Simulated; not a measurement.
Reactions of C$_{3}$H$_{8}$BN (`BNC(=C)C`).

Computed with an electronic-structure code on PBE0-D4/def2-TZVP structures; ΔE is electronic, products minus reactants. CBS: MP2 limit from def2 TZ/QZ plus the TZ coupled-cluster correction, frozen cores. This one scheme is used for every species, atoms too. Functionals use def2-TZVPP. No spin–orbit coupling; open shells (•) take unrestricted orbitals. Spin–orbit coupling would lower the free atoms: a little for B, C. Scalar relativity is left out up to krypton. Each species was taken in one conformer, which may not be the lowest.

```
                                                reaction  r2SCAN-D4 (kJ/mol)  ωB97M-V (kJ/mol)  CCSD(T)/CBS(def2) (kJ/mol)
                `BNC(=C)C` → `BNC=C` + `[CH2]` (triplet)                 428               451                         450
         `BNC(=C)C` + `[SiH3]S` → `C=C(C)S[SiH3]` + `BN`                   8                 4                           2
                         `BNC(=C)C` + H₂ → `BNC=C` + CH₄                 -54               -55                         -53
`BNC(=C)C` + `C[CH2][ZnH]` → `C[CH2][Zn][CH3]` + `BNC=C`                 -14               -13                         -17
                      `BNC(=C)C` → B• + 3 C• + 8 H• + N•                5211              5217                        5179
     `BNC(=C)C` + `N[SiH](N)N` → `CN[SiH](N)N` + `BNC=C`                  56                54                          57
                     `BNC(=C)C` + H–F → `C=C(C)F` + `BN`                  15                14                          29
```

Largest T1 diagnostic: 0.014, for B•.

Wall-clock times of runs on species here (2 to 14 atoms): PBE0-D4/def2-TZVPP single point (14 runs), 0.05 to 11 s each on 2 to 4 threads; PBE0-D4/def2-TZVP vibrational analysis (11 runs), 0.15 to 99 s each on 2 to 4 threads, plus one NVIDIA H100 GPU for one of the runs. They ran on various AMD EPYC and Arm Neoverse processors (where recorded). Some hosts and some GPUs were shared, so the times are rough. The program was a development build.
